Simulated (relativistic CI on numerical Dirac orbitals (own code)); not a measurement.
**One change at a time: Ac⁶⁸⁺**

Base calculation: Dirac-Coulomb-Breit CI, KLI orbitals optimised for each configuration, a model potential for QED, unscaled Slater integrals.

Configuration list (outside the closed core [Ne]): 3s²3p⁶3d³, 3s²3p⁵3d⁴, 3s3p⁶3d⁴, 3s²3p⁶3d²4s, 3s²3p⁶3d²4p, 3s²3p⁶3d²4d, 3s²3p⁵3d³4s, 3s²3p⁶3d²4f, 3s²3p⁵3d³4p, 3s3p⁶3d³4s, 3s²3p⁶3d4s4p, 3p⁶3d⁵, 3p⁵3d⁶, 3p⁵3d⁵4s, 3s²3p⁶3d4s², 3s²3p⁶4s²4p, 3s²3p⁶4s²4d, 3p⁶3d⁴4s, 3p⁵3d⁴4s². Double excitations out of closed p, d and f shells are left out; levels of such configurations are missing from the list, as are those of other unlisted configurations, and high levels can miss mixing partners. These lack a partner that the ground configuration has and come out too high: 3s²3p⁵3d³4p.

Variants: (1) P86 correlation estimate; (2) configuration mixing switched off; (3) QED terms removed. Shifts of the energy above 3s²3p⁶3d³ ²D3/2, in eV, for the lowest level and the first level of each name with at least 55 % of one term (blank where a level changes its place among those of its configuration and J or its character, or is not in the variant):

```
            Level     Base    Δ(1)    Δ(2)    Δ(3)
  3s²3p⁶3d³ ²D3/2    0.000   0.000   0.000   0.000
  3s²3p⁶3d³ ⁴F5/2  164.841   0.000  -0.141  -0.418
  3s²3p⁶3d³ ⁴P1/2  179.782   0.000  +0.092  -0.415
  3s²3p⁶3d³ ⁴F7/2  340.405   0.000  -0.232  -0.834
 3s²3p⁶3d³ ²H11/2  357.687   0.000  -0.414  -0.836
  3s²3p⁶3d³ ²P1/2  358.081   0.000  +0.047  -0.833
  3s²3p⁶3d³ ²F7/2  370.691   0.000  +0.062  -0.832
3s²3p⁵3d⁴ ²K°15/2  711.061  +0.466  -0.903  +1.077
3s²3p⁵3d⁴ ²I°13/2  724.045  +0.466  -0.881  +1.076
```

At this charge energies of transitions that change n are usually good to better than 1 %, and those within a shell (Δn = 0) to a few per cent.

Ionisation energy from the two ground configurations alone: base 8121.81 eV; P86 correlation estimate 8123.83 eV. The NIST ASD value (theoretical) is 8120 eV.

LS names give the leading component of a level, which can be under half, so a name can repeat, a term be missing and a line seem to break the LS rules.

Cost: 4 timed runs behind this took 1.6 to 2.1 s of wall time each, on one thread of Arm Neoverse N1. The hosts were shared with other jobs, which can slow a run.
